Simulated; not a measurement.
Minus the highest occupied eigenvalue as an estimate of the ionisation energy, Mo to Mo19+. The LB94 potential has the -1/r tail that LDA and GGA lack but no energy functional. Method: Dirac Kohn-Sham, LB94 model potential, spin-unpolarised, spherical densities, finite nucleus; open shells fill j = l - 1/2 first; Fermi nuclear charge, rms radius 4.4091 fm; computed with a radial shooting solver on a logarithmic mesh with Libxc functionals.

| species | configuration | HOMO | -e(HOMO) (eV) | <r> (bohr) | IE, NIST (eV) | kind |
|---|---|---|---|---|---|---|
| Mo | [Kr] 4d5 5s1 | 5s1/2 | 7.805 | 3.35 | 7.092 | exp. |
| Mo+ | [Kr] 4d5 | 4d5/2 | 15.981 | 1.85 | 16.2 | semi-emp. |
| Mo2+ | [Kr] 4d4 | 4d3/2 | 27.589 | 1.70 | 27.1 | semi-emp. |
| Mo3+ | [Kr] 4d3 | 4d3/2 | 40.463 | 1.59 | 40.3 | semi-emp. |
| Mo4+ | [Kr] 4d2 | 4d3/2 | 54.578 | 1.51 | 54.42 | semi-emp. |
| Mo5+ | [Kr] 4d1 | 4d3/2 | 69.803 | 1.44 | 68.827 | exp. |
| Mo6+ | [Kr] | 4p3/2 | 125.40 | 1.16 | 125.64 | semi-emp. |
| Mo7+ | [Ar] 3d10 4s2 4p5 | 4p3/2 | 144.81 | 1.14 | 144 | exp. |
| Mo8+ | [Ar] 3d10 4s2 4p4 | 4p3/2 | 164.90 | 1.11 | 164.1 | exp. |
| Mo9+ | [Ar] 3d10 4s2 4p3 | 4p3/2 | 185.64 | 1.09 | 186 | semi-emp. |
| Mo10+ | [Ar] 3d10 4s2 4p2 | 4p1/2 | 210.75 | 1.05 | 209 | theory |
| Mo11+ | [Ar] 3d10 4s2 4p1 | 4p1/2 | 233.14 | 1.02 | 230.3 | semi-emp. |
| Mo12+ | [Ar] 3d10 4s2 | 4s1/2 | 284.74 | 0.966 | 279.1 | semi-emp. |
| Mo13+ | [Ar] 3d10 4s1 | 4s1/2 | 309.40 | 0.948 | 302.60 | exp. |
| Mo14+ | [Ar] 3d10 | 3d5/2 | 537.40 | 0.406 | 544.0 | semi-emp. |
| Mo15+ | [Ar] 3d9 | 3d5/2 | 589.90 | 0.398 | 591 | theory |
| Mo16+ | [Ar] 3d8 | 3d5/2 | 644.09 | 0.390 | 646 | theory |
| Mo17+ | [Ar] 3d7 | 3d5/2 | 699.95 | 0.383 | 702 | theory |
| Mo18+ | [Ar] 3d6 | 3d5/2 | 757.44 | 0.376 | 758 | theory |
| Mo19+ | [Ar] 3d5 | 3d5/2 | 816.54 | 0.369 | 829 | theory |

Reference values: NIST Atomic Spectra Database (exp. = measured, semi-emp. = semi-empirical, theory = theoretical value adopted there). Spin polarisation and multiplet splitting are left out.

Beside tabulated values, note that spin-unpolarised runs miss the spin-polarisation part of the exchange energy of open shells.

Time and hardware: 20 timed runs behind this needed 0.08 to 3.6 s of wall time each (median 0.1 s), on one thread (processor not recorded).
